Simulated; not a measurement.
Ti(C5H4CCH)Cl3 (C7H5Cl3Ti). Charge 0, multiplicity 1. Geometry PBE0-D4/def2-SVP, basis def2-TZVP.

```xyz
16

Ti   -1.005    0.804    0.610
C     0.694   -0.278   -0.587
C     1.298    0.421   -1.664
C     1.822    1.004   -2.589
C    -0.470   -1.100   -0.662
C    -0.781   -1.535    0.640
C     0.187   -0.997    1.531
C     1.100   -0.232    0.781
H     2.281    1.531   -3.406
H    -1.036   -1.302   -1.569
H    -1.644   -2.133    0.925
H     0.189   -1.114    2.613
H     1.939    0.342    1.166
Cl    0.103    2.626    1.143
Cl   -2.492    0.577    2.219
Cl   -2.186    1.385   -1.151
```

| run | HOMO (eV) | LUMO (eV) |
| --- | --- | --- |
| A | -7.60 | -2.93 |
| B | -7.45 | -2.95 |
| C | -6.40 | -3.78 |
| D | -7.01 | -3.44 |
| E | -6.61 | -3.77 |

Problem. The runs used PBE, PBE0, r2SCAN, r2SCAN0, r2SCANh. Estimate which is which.

Solution. A r2SCAN0 (25 % exact exchange); B PBE0 (25 % exact exchange); C PBE (0 % exact exchange); D r2SCANh (10 % exact exchange); E r2SCAN (0 % exact exchange). Exact exchange lowers occupied and raises empty levels; among semilocal functionals meta-GGAs tend to open the gap a little, and such runs are hard to tell apart. The gap grows from 2.63 eV (PBE) to 4.67 eV (r2SCAN0).

Timing: 5 timed runs behind this (inputs of 16 atoms) needed 9.5 to 33 s of wall time each (median 31 s), on 4 threads of Arm Neoverse V2. Among them: PBE0-D4/def2-TZVP single point, 33 s. Launch command: `dft run in.yaml --threads 4 --pin off --events-out ev --progress --plain --max-ram 6963MiB`. The hosts were shared, so the times are rough. The program was a development build.
